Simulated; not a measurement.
Reaction (ligand exchange at a B–C bond): `B[CH]([AlH2])BN` + `[CH3][AlH][OH]` → `[CH3][AlH][O]BN` + `B[CH2][AlH2]`

Gas-phase electronic energies from the program, PBE0-D4/def2-TZVP geometries. CCSD(T)/CBS is the MP2 limit (def2-TZVPP, def2-QZVPP) plus CCSD(T) − MP2 in def2-TZVPP, frozen cores. DFT in def2-TZVPP. B3LYP here is the variant with VWN-RPA as its local correlation; programs differ in this. One conformer a species, not always the lowest.

CCSD(T)/CBS gives -80.6 kJ/mol.

Q: Another level gave -88.5 kJ/mol. Which?
A. MP2/def2-TZVPP
B. CCSD/def2-TZVPP
C. B3LYP/def2-TZVPP
D. ωB97X-V/def2-TZVPP

A: B. CCSD/def2-TZVPP -88.5, B3LYP -98.1, ωB97X-V -83.3, MP2/def2-TZVPP -78.2 kJ/mol.

Largest T1 diagnostic among the species: 0.013.

The D4 term adds +6.9 kJ/mol with B3LYP and +3.6 kJ/mol with PBE0; it sums over pairs of atoms, weighted by their polarisabilities, and B3LYP, whose exchange is more repulsive, gets the larger term. In def2-TZVPP, CCSD(T) changes the Hartree–Fock value by +45.7 kJ/mol (the triples alone add +6.8 kJ/mol) and MP2 changes it by +49.3 kJ/mol.

CCSD(T)/CBS has its own doubt, a few kJ/mol and more with outer-core shells, so smaller differences from it don't rank the levels.

Wall times of runs on species here (8 to 13 atoms): PBE0-D4/def2-TZVPP single point (4 runs), 1.9 to 5.5 s each; CCSD(T)/def2-TZVPP single point (4 runs), 22 s to 3.6 min each. They ran on 2 to 4 threads of various AMD EPYC and Arm Neoverse processors (where recorded). Some hosts were shared, so the times are rough. The program was a development build.
